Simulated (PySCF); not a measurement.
Spectra and structures to be paired. Method used: TDDFT B3LYP/def2-SVPD, vertical, gas phase, core orbitals frozen in the response (PySCF 2.14.0, density-fitted response routines). Geometries: PBE0-D3(BJ)/def2-SVP; one conformer of each isolated species. Triplets are in the Tamm–Dancoff approximation. Relativistic effects are left out although some hold elements past zinc.

A. `[H][Ge]([H])([CH3])[O]CC`
B. `CC[Si](F)(F)CC`
C. `C[N+](C)(C)[AlH2-][Cl]`

Lowest singlet levels (six at most, fewer where fewer were computed) with oscillator strengths:

1. 6.47 eV (f 0.015); 6.78 eV (f 0.001); 7.14 eV (f 0.000); 7.25 eV (f 0.009); 7.48 eV (f 0.025); 7.59 eV (f 0.059); T1 6.22 eV
2. 6.49 eV (f 0.000); 6.74 eV (f 0.016); 7.10 eV (f 0.025); 7.46 eV (f 0.074); 7.51 eV (f 0.002); 7.69 eV (f 0.013); T1 6.21 eV
3. 7.36 eV (f 0.001); 8.07 eV (f 0.059); 8.11 eV (f 0.003); 8.31 eV (f 0.000); 8.71 eV (f 0.013); 8.91 eV (f 0.000); T1 7.21 eV

Task: Match each spectrum to its molecule.

Result: 1 = C, 2 = A, 3 = B.
- A: S1 at 6.49 eV, HOMO→LUMO (65%), HOMO→LUMO+1 (29%); Löwdin shares by element: HOMO oxygen 57%, carbon 13% or more, germanium 8%, hydrogen 6% or more (atoms not listed hold the other 16%); LUMO germanium 32%, hydrogen 22% or more, carbon 15% or more (atoms not listed hold the other 32%); HOMO -7.33 and LUMO 0.22 eV.
- B: S1 at 7.36 eV, HOMO→LUMO (99%); Löwdin shares by element: HOMO carbon 48% or more, silicon 18% (atoms not listed hold the other 34%); LUMO carbon 28% or more, silicon 22% (atoms not listed hold the other 51%); HOMO -8.20 and LUMO 0.06 eV.
- C: S1 at 6.47 eV, HOMO→LUMO (92%); Löwdin shares by element: HOMO hydrogen 41% or more, chlorine 29%, aluminium 26%; LUMO carbon 22% or more, aluminium 14%, hydrogen 9% or more (atoms not listed hold the other 55%); HOMO -7.32 and LUMO -0.12 eV; point group Cs, 1 of its 6 listed states under f = 0.0005.
A and C have S1 within 0.03 eV of each other; their strongest listed levels stand at 7.46 eV (f 0.074) and 7.59 eV (f 0.059).

Cost: 3 timed runs behind this (TDDFT B3LYP/def2-SVPD; inputs of 15 to 17 atoms) took 83 s to 4.4 min of wall time each, on one thread of Intel Xeon at 2.5 GHz or Intel Xeon at 2.7 GHz (where recorded). Some hosts were shared, so the times are rough.
